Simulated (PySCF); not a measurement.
Two species compared at the same levels of theory.

First species: cis-Hf(NCMe)2Cl4, C4H6Cl4HfN2 (singlet state).
SMILES: `CC#[N]->[Hf]([Cl])([Cl])([Cl])([Cl])<-[N]#CC`

Second species: C₆H₆BBr.
SMILES with atom numbers: `[Br:1][C:2]1=[CH:3][CH:4]=[CH:5][BH:6][CH:7]=[CH:8]1` (hydrogens: H9 on C3; H10 on C4; H11 on C5; H12 on B6; H13 on C7; H14 on C8)

Levels: CAM-B3LYP/def2-SVPD for dipole moment, HOMO energy, LUMO energy, HOMO–LUMO gap and static isotropic polarisability; TDDFT CAM-B3LYP/def2-SVPD for lowest singlet excitation; TDA CAM-B3LYP/def2-SVPD for lowest triplet excitation (Tamm–Dancoff); PBE0-D3(BJ)/def2-SVP for rotational constant A and rotational constant C. Geometries: PBE0-D3(BJ)/def2-SVP. All species are isolated and taken at one optimised geometry (atoms past krypton carry core potentials, spin–orbit coupling is left out); the electronic structure was computed with PySCF and density fitting.

**Question.** Which has the higher static isotropic polarisability?

**Answer.** The first: 160.1 au against 112.0 au, a difference of 48.1 au.

**Question.** Which of the two has the higher T1 energy, and by how much?

**Answer.** The first: 5.33 eV against 2.64 eV, a difference of 2.69 eV.

**Question.** Which has the higher S1 energy?

**Answer.** The first: 5.40 eV against 4.41 eV, a difference of 0.99 eV.

**Question.** Which has the higher HOMO energy?

**Answer.** The second: -8.29 eV against -9.17 eV, a difference of 0.88 eV.

**Question.** Which has the higher HOMO–LUMO gap?

**Answer.** The first: 8.49 eV against 6.94 eV, a difference of 1.55 eV.

**Question.** Which of the two has the higher rotational constant C, and by how much?

**Answer.** The second: 0.637 GHz against 0.321 GHz, a difference of 0.316 GHz.

**Question.** Which of the two has the higher LUMO energy, and by how much?

**Answer.** The first: -0.68 eV against -1.35 eV, a difference of 0.67 eV.

**Question.** Which of the two has the higher dipole moment, and by how much?

**Answer.** The first: 12.51 D against 0.93 D, a difference of 11.58 D.

On the first: In wavenumbers S1 is 43600 cm⁻¹ (1 eV = 8065.54 cm⁻¹). The dipole matches unit charges of opposite sign 2.61 Å apart (1 e·Å = 4.8032 D). Atoms past krypton carry effective core potentials; spin–orbit coupling is left out.

On the second: The polarisability is 16.59 Å³ as a volume (1 au = 0.148185 Å³), or 1.37 au for each of the 82 electrons. The 10 singlets span 4.41 to 6.10 eV, and their oscillator strengths add up to 0.89. Relativistic effects, spin–orbit coupling among them, are left out although an element past zinc is present.

Wall-clock times with 14 to 17 atoms in the input: TDDFT CAM-B3LYP/def2-SVPD (2 runs), 4.1 to 6.6 min each; PBE0-D3(BJ)/def2-SVP geometry optimisation (2 runs), 3.4 to 11 min each. They ran on one thread of Arm Neoverse V1 or Intel Xeon at 2.5 GHz. This isn't a like-for-like benchmark. The hosts were shared with other jobs, which can slow a run.
